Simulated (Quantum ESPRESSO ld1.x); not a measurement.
Fm78+, configuration [Ar] 3d4.

Calculated with ld1.x of Quantum ESPRESSO 7.5: Dirac Kohn-Sham, PBEsol, spin-unpolarised, spherical densities, point nucleus; open shells are shared between the two j in proportion to 2j + 1.

Energy parts (eV):
| part | energy |
|---|---|
| total | -754690 |
| kinetic | 1025747 |
| electron-nucleus | -1851969 |
| Hartree | 79794 |
| exchange-correlation | -8262 |

Orbitals (lengths in bohr, moments of r in powers of bohr; <r^-3> diverges for s and p1/2; r(90%) holds 90 % of the orbital's charge):
orbital  occ.  eigenvalue (eV)  <r^-3>  r(90%)
1s1/2       2          -149124       -  0.0224
2s1/2       2         -33925.8       -  0.0783
2p1/2       2         -33051.2       -  0.0673
2p3/2       4         -27133.0   48720  0.0820
3s1/2       2         -12923.0       -   0.183
3p1/2       2         -12574.6       -   0.175
3p3/2       4         -11035.8   14060   0.199
3d3/2     1.6         -10581.6    2563   0.174
3d5/2     2.4         -10271.5    1875   0.181

The highest occupied level is 3d5/2 at -10271.5 eV. Summed over all electrons, <r^2> = 0.2348 bohr^2, which gives a Langevin (diamagnetic) susceptibility term of -0.186 x 10^-6 cm^3/mol. The density falls to 0.001 e/bohr^3 at r = 0.44 bohr. For comparison, the ionisation energy in NIST's Atomic Spectra Database is 10660 eV (theoretical). In exact Kohn-Sham theory the highest level is minus the ionisation energy, but local and semilocal functionals leave it too shallow, through self-interaction and a potential that decays too fast; potentials with the right tail come closer.

Beside tabulated values, note that spin-unpolarised runs miss the spin-polarisation part of the exchange energy of open shells.

Timing: the run behind this needed 0.67 s on one thread (processor not recorded).
